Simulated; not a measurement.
Results of a calculation; reference values are marked as such.
Ra V, 84 electrons, occupied as [Xe] 4f14 5d10 6p4 5f2 (not the ground configuration). Code: a radial shooting solver on a logarithmic mesh with Libxc functionals. Model: Dirac Kohn-Sham, LDA (Slater exchange, Perdew-Wang correlation), spin-unpolarised, spherical densities, finite nucleus; open shells fill j = l - 1/2 first; Fermi nuclear charge, rms radius 5.7211 fm.

Unscreened Slater integrals over Kohn-Sham orbitals (hartree). Large and small components are both included. Empty in this configuration: 5f7/2.

| integral | value |
|---|---|
| F0(5f5/2,5f5/2) | 0.52945 |
| F2(5f5/2,5f5/2) | 0.26249 |
| F4(5f5/2,5f5/2) | 0.16927 |
| F0(5f5/2,6p3/2) | 0.47895 |
| F2(5f5/2,6p3/2) | 0.23370 |
| G2(5f5/2,6p3/2) | 0.18155 |
| G4(5f5/2,6p3/2) | 0.13088 |
| F0(5f5/2,6p1/2) | 0.50906 |
| G2(5f5/2,6p1/2) | 0.21337 |
| F0(5f5/2,5d5/2) | 0.64441 |
| F2(5f5/2,5d5/2) | 0.28253 |
| F4(5f5/2,5d5/2) | 0.17456 |
| G1(5f5/2,5d5/2) | 0.31622 |
| G3(5f5/2,5d5/2) | 0.19286 |
| G5(5f5/2,5d5/2) | 0.13649 |
| F0(5f5/2,5f7/2) | 0.52481 |
| F2(5f5/2,5f7/2) | 0.26026 |
| F4(5f5/2,5f7/2) | 0.16782 |
| G2(5f5/2,5f7/2) | 0.26010 |
| G4(5f5/2,5f7/2) | 0.16773 |
| G6(5f5/2,5f7/2) | 0.12218 |
| F0(6p3/2,6p3/2) | 0.45080 |
| F2(6p3/2,6p3/2) | 0.24891 |
| F0(6p3/2,6p1/2) | 0.47186 |
| G2(6p3/2,6p1/2) | 0.24939 |
| F0(6p3/2,5d5/2) | 0.54613 |
| F2(6p3/2,5d5/2) | 0.18535 |
| G1(6p3/2,5d5/2) | 0.058138 |
| G3(6p3/2,5d5/2) | 0.055107 |
| F0(6p3/2,5f7/2) | 0.47594 |
| F2(6p3/2,5f7/2) | 0.23395 |
| G2(6p3/2,5f7/2) | 0.18425 |
| G4(6p3/2,5f7/2) | 0.13244 |
| F0(6p1/2,6p1/2) | 0.49799 |
| F0(6p1/2,5d5/2) | 0.59422 |
| G3(6p1/2,5d5/2) | 0.080549 |
| F0(6p1/2,5f7/2) | 0.50534 |
| G4(6p1/2,5f7/2) | 0.15185 |
| F0(5d5/2,5d5/2) | 0.89347 |
| F2(5d5/2,5d5/2) | 0.47306 |
| F4(5d5/2,5d5/2) | 0.32062 |
| F0(5d5/2,5f7/2) | 0.63573 |
| F2(5d5/2,5f7/2) | 0.27542 |
| F4(5d5/2,5f7/2) | 0.16922 |
| G1(5d5/2,5f7/2) | 0.30475 |
| G3(5d5/2,5f7/2) | 0.18583 |
| G5(5d5/2,5f7/2) | 0.13152 |
| F0(5f7/2,5f7/2) | 0.52030 |
| F2(5f7/2,5f7/2) | 0.25819 |
| F4(5f7/2,5f7/2) | 0.16651 |
| F6(5f7/2,5f7/2) | 0.12129 |

Cost: the calculation behind this needed 0.16 s of wall time on one thread (processor not recorded).
